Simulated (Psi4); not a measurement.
The Psi4 input:
```
memory 2 GB

molecule mol {
-1 1
C    -0.031589    1.108495    0.006189
S     0.019821   -0.695564   -0.003883
H    -1.068375    1.463682   -0.032915
H     0.434815    1.501210    0.917701
H     0.505949    1.513161   -0.859785
}

set {
  basis sto-3g
  reference rhf
}

energy('ccsd(t)')
print_variables()
```

### Question
Estimate the nuclear repulsion energy that CCSD(T)/STO-3G in Psi4 returns for this input.

### Answer
48.2298 Eh

### Question
Predict the total energy from CCSD(T)/STO-3G.

### Answer
-11760.5051 eV

### Question
What is the computed number of basis functions (CCSD(T)/STO-3G)?

### Answer
17

### Question
What MP2 correlation energy does CCSD(T)/STO-3G give?

### Answer
-0.0658 Eh

### Question
What is the computed coupled-cluster correlation energy (without the perturbative part) (CCSD(T)/STO-3G)?

### Answer
-0.0878 Eh

A gas-phase anion may not be bound at this level; its values then depend on the basis.
